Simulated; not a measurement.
Species: the radon ion Rn+. Configuration: [Xe] 4f13 5d10 6s2 6p6 (not the ground configuration).

Method: scalar-relativistic Kohn-Sham, PBE, spin-polarised, spherical densities, finite nucleus; open shells are filled with parallel spins first (spin-orbit coupling, left out, can overturn this in heavy ions); Fermi nuclear charge, rms radius 5.6915 fm; computed with a radial shooting solver on a logarithmic mesh with Libxc functionals.

Energy parts (eV):
| part | energy |
|---|---|
| total | -640524.88 |
| kinetic | 734009.21 |
| electron-nucleus | -1604292.71 |
| Hartree | 241126.34 |
| exchange-correlation | -11367.72 |

Orbitals (lengths in bohr, moments of r in powers of bohr):
orbital	occ.	eigenvalue (eV)	<r^4>	<1/r>	<r>
1s up	1	-98585.41	2.785e-07	109.2	0.01504
1s down	1	-98585.41	2.785e-07	109.2	0.01504
2s up	1	-17983.31	0.00003937	25.70	0.06326
2s down	1	-17983.28	0.00003937	25.70	0.06326
2p up	3	-15261.08	0.00003377	22.18	0.05800
2p down	3	-15261.04	0.00003377	22.18	0.05800
3s up	1	-4440.135	0.001400	9.514	0.1632
3s down	1	-4439.157	0.001399	9.516	0.1632
3p up	3	-3669.955	0.001598	8.505	0.1660
3p down	3	-3668.941	0.001597	8.506	0.1659
3d up	5	-2930.067	0.001228	7.948	0.1506
3d down	5	-2929.287	0.001227	7.949	0.1506
4s up	1	-1083.580	0.02921	4.135	0.3558
4s down	1	-1082.054	0.02923	4.134	0.3559
4p up	3	-830.3092	0.03943	3.695	0.3803
4p down	3	-828.8655	0.03947	3.694	0.3803
4d up	5	-551.9479	0.05078	3.338	0.3964
4d down	5	-550.5421	0.05088	3.336	0.3965
4f up	7	-249.4750	0.06647	2.983	0.4014
4f down	6	-247.9753	0.06689	2.981	0.4018
5s up	1	-222.6203	0.5876	1.817	0.7594
5s down	1	-222.1743	0.5896	1.815	0.7601
5p up	3	-147.1252	0.9786	1.574	0.8557
5p down	3	-146.8167	0.9822	1.572	0.8565
5d up	5	-62.9792	2.389	1.265	1.040
5d down	5	-62.7961	2.401	1.263	1.041
6s up	1	-33.2390	18.46	0.7302	1.779
6s down	1	-33.1749	18.54	0.7294	1.781
6p up	3	-17.3562	50.48	0.5674	2.249
6p down	3	-17.3225	50.72	0.5667	2.251

The highest occupied level is 6p down at -17.322 eV. The density falls to 0.001 e/bohr^3 at r = 4.22 bohr. Summed over all electrons, <r^2> = 66.16 bohr^2, which gives a Langevin (diamagnetic) susceptibility term of -52.4 x 10^-6 cm^3/mol.

Timing: the calculation behind this took 0.37 s of wall time on one thread (processor not recorded).
